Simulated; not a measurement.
Reactions of `[SiH3][GeH2][B](Cl)Cl`.

Isolated molecules relaxed with PBE0-D4/def2-TZVP; ΔE leaves out vibrations. CBS: MP2 limit from def2 TZ/QZ plus the TZ coupled-cluster correction, frozen cores. This one scheme is used for every species, atoms too. Functionals use def2-TZVPP. Open shells (•) are unrestricted, without spin–orbit coupling. Spin–orbit coupling would lower the free atoms: a little for B, Cl, Si; clearly for Ge. Bonds to Ge are less sure, by a few kJ/mol each and by 10 to 20 or more in all where they break to atoms, as the def2 sets lack core-valence functions. Scalar relativity is left out up to krypton. Each species was taken in one conformer, which may not be the lowest.

```tsv
reaction	ωB97M-V (eV)	B2PLYP (eV)	ωB97X-V (eV)	CCSD(T)/CBS(def2) (eV)
`[SiH3][GeH2][B](Cl)Cl` + `CCl` → `CB(Cl)Cl` + `[SiH3][GeH2][Cl]`	-1.63	-1.61	-1.60	-1.52
`[SiH3][GeH2][B](Cl)Cl` → B• + 2 Cl• + Ge• + 5 H• + Si•	30.88	30.32	31.13	30.89
`[SiH3][GeH2][B](Cl)Cl` + `C#CO` → `C#C[O][GeH2][SiH3]` + `ClBCl`	-0.44	-0.49	-0.46	-0.38
`[SiH3][GeH2][B](Cl)Cl` + `CCO` → `CCOB(Cl)Cl` + `[SiH3][GeH3]`	-1.50	-1.50	-1.49	-1.41
`[SiH3][GeH2][B](Cl)Cl` + H₂ → `Cl[B](Cl)[GeH3]` + SiH₄	0.00	-0.04	-0.01	0.06
`[SiH3][GeH2][B](Cl)Cl` + `OC(O)(O)O` → `OC(O)(O)O[SiH3]` + `Cl[B](Cl)[GeH3]`	-0.61	-0.62	-0.60	-0.57
`[SiH3][GeH2][B](Cl)Cl` + H₂ → `ClBCl` + `[SiH3][GeH3]`	-0.26	-0.31	-0.27	-0.18
`[SiH3][GeH2][B](Cl)Cl` + `O[CH2][AlH][Cl]` → `[SiH3]O[CH2][AlH][Cl]` + `Cl[B](Cl)[GeH3]`	-0.77	-0.76	-0.76	-0.74
`[SiH3][GeH2][B](Cl)Cl` + `CN[SiH3]` → `CNB(Cl)Cl` + `[SiH3][GeH2][SiH3]`	-1.21	-1.20	-1.21	-1.17
`[SiH3][GeH2][B](Cl)Cl` → `ClB(Cl)[SiH2][GeH3]`	0.08	0.09	0.07	0.10
```

Largest T1 diagnostic: 0.014, for B•.

Wall times of runs on species here (2 to 12 atoms): PBE0-D4/def2-TZVPP single point (21 runs), 0.05 to 39 s each on 2 to 4 threads, plus one NVIDIA H100 GPU for 2 of the runs; PBE0-D4/def2-TZVP vibrational analysis (16 runs), 0.15 s to 4 min each on 2 to 4 threads. They ran on various AMD EPYC, Arm Neoverse and Intel Xeon processors (where recorded). Some hosts and some GPUs were shared, and the program was a development build.
